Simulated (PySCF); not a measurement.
Gas-phase reaction: CH₃SiF₃ + C₆H₅ (phenyl) → (CH₃)₂Si + CF + 2 C₂HF

Computed with PySCF and rigid-rotor harmonic-oscillator thermochemistry at 1 bar. † marks an energy on the PBE0/def2-TZVP geometry and frequencies; other levels use their own. 6-31G* has spherical d functions here. Open shells (unrestricted): C₆H₅ (phenyl) (multiplicity 2), CF (multiplicity 2, electronic degeneracy 4); the rest are closed-shell singlets. Spin-orbit splitting is ignored; it lowers the true energy and changes the entropy of CF. B3LYP is the form with VWN-RPA correlation. No R ln 2 is added for the mirror-image form of (CH₃)₂Si. (CH₃)₂Si: computed as isolated molecules; such fragments, hydroxides, amides, oligomers or adducts are transient or little studied in the gas. The harmonic model lacks anharmonicity and excited electronic states, which grow with temperature; levels with a mode under 35 cm⁻¹ are left out. Internal rotation in CH₃SiF₃, (CH₃)₂Si is treated as a harmonic vibration of one conformer, which makes the entropy rough.

ΔH° and ΔS° at 298 K: B3LYP/6-31G* 1489 kJ, 370 J/K; M06-2X/def2-TZVP† 1524 kJ, 365 J/K; PBE0/def2-SVP† 1509 kJ, 365 J/K; PBE0/def2-TZVP 1549 kJ, 365 J/K; LDA/def2-TZVP† 1622 kJ, 365 J/K.

**Question.** With the heat capacities included, give log10 K (1 bar) at 500, 1000, 1400, 1600, 1800 K from B3LYP/6-31G*, M06-2X/def2-TZVP†, PBE0/def2-SVP†, PBE0/def2-TZVP, LDA/def2-TZVP†.

**Answer.** 
```json
[
 {"T (K)": "500", "B3LYP/6-31G*": "-136.0", "M06-2X/def2-TZVP†": "-139.9", "PBE0/def2-SVP†": "-138.4", "PBE0/def2-TZVP": "-142.5", "LDA/def2-TZVP†": "-150.2"},
 {"T (K)": "1000", "B3LYP/6-31G*": "-57.9", "M06-2X/def2-TZVP†": "-60.0", "PBE0/def2-SVP†": "-59.2", "PBE0/def2-TZVP": "-61.3", "LDA/def2-TZVP†": "-65.1"},
 {"T (K)": "1400", "B3LYP/6-31G*": "-35.6", "M06-2X/def2-TZVP†": "-37.2", "PBE0/def2-SVP†": "-36.6", "PBE0/def2-TZVP": "-38.1", "LDA/def2-TZVP†": "-40.8"},
 {"T (K)": "1600", "B3LYP/6-31G*": "-28.6", "M06-2X/def2-TZVP†": "-30.1", "PBE0/def2-SVP†": "-29.6", "PBE0/def2-TZVP": "-30.9", "LDA/def2-TZVP†": "-33.3"},
 {"T (K)": "1800", "B3LYP/6-31G*": "-23.3", "M06-2X/def2-TZVP†": "-24.6", "PBE0/def2-SVP†": "-24.1", "PBE0/def2-TZVP": "-25.3", "LDA/def2-TZVP†": "-27.4"}
]
```
